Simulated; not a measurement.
Input (X2C-CCSD(T)/cc-pVTZ-DK):

Input:
```yaml
crystal:
  periodic: [false, false, false]
  atoms:
    - {symbol: C, position_ang: [-1.75773085, -0.10134345, 0.05558461]}
    - {symbol: C, position_ang: [-0.74252211, -1.22251470, 0.05791304]}
    - {symbol: C, position_ang: [0.56677545, -0.84964834, 0.00782957]}
    - {symbol: C, position_ang: [1.06008694, 0.49517278, -0.04619186]}
    - {symbol: N, position_ang: [1.44093606, 1.59274886, -0.08962976]}
    - {symbol: H, position_ang: [-1.37583168, 0.93737169, 0.01383326]}
    - {symbol: H, position_ang: [-2.44356205, -0.23660060, -0.79067201]}
    - {symbol: H, position_ang: [-2.39151303, -0.18586039, 0.94776521]}
    - {symbol: H, position_ang: [1.36469773, -1.59415053, 0.00566966]}
basis:
  gaussian:
    orbitals: cc-pVTZ-DK
total_charge: -1
magnetization: {spin_polarized: false}
correlation: {method: ccsd_t, electrons: outside_noble_gas}
```

Output:

```
Functional definition: HF
integrals: 0.89 GiB planned
1188 factors; integrals over basis functions are off by at most 1.3e-3 eV
mean field: 0.79 GiB planned
mean field evaluation 1: about -5665.4307 eV, gradient 3.2e1 eV
mean field evaluation 2: about -5665.7165 eV, gradient 3.2e1 eV
mean field evaluation 4: about -5668.8169 eV, gradient 5.7e0 eV
mean field evaluation 8: about -5668.9466 eV, gradient 5.6e-1 eV
mean field evaluation 16: about -5668.9489 eV, gradient 2.4e-6 eV
mean field -5668.94894491 eV, -208.3300311737 hartree, gradient 2.4e-6 eV, S^2 0.000000; 0 other end points of the search recorded, 0 dependent functions left out
5 core orbitals not correlated
reference -5668.94894491 eV, -208.3300311737 hartree; 13, 13 occupied and 188, 188 virtual orbitals, 1188 factors
second order -22.71774808 eV of doubles, -0.00000000 eV of singles
coupled cluster: 1.92 GiB planned
cycle   1  -22.50459375 eV  change    2.1e-1 eV  update   1.3e-1
cycle   2  -23.18491807 eV  change   -6.8e-1 eV  update   4.0e-2
cycle   3  -23.34059182 eV  change   -1.6e-1 eV  update   2.1e-2
cycle   4  -23.33072658 eV  change    9.9e-3 eV  update   7.0e-3
cycle   5  -23.32983196 eV  change    8.9e-4 eV  update   4.1e-3
cycle   6  -23.33130182 eV  change   -1.5e-3 eV  update   1.4e-3
cycle   7  -23.33055854 eV  change    7.4e-4 eV  update   6.3e-4
cycle   8  -23.33040188 eV  change    1.6e-4 eV  update   1.8e-4
cycle   9  -23.33044387 eV  change   -4.2e-5 eV  update   8.1e-5
cycle  10  -23.33041542 eV  change    2.8e-5 eV  update   2.6e-5
perturbative correction -1.21755379 eV, -0.0447442764 hartree
Total energy: -5693.49691411 eV, -209.2321524028 hartree
Relativity: scalar
```

It need not be the lowest isomer of its formula. Whether it binds its extra electron was not tested at this geometry.
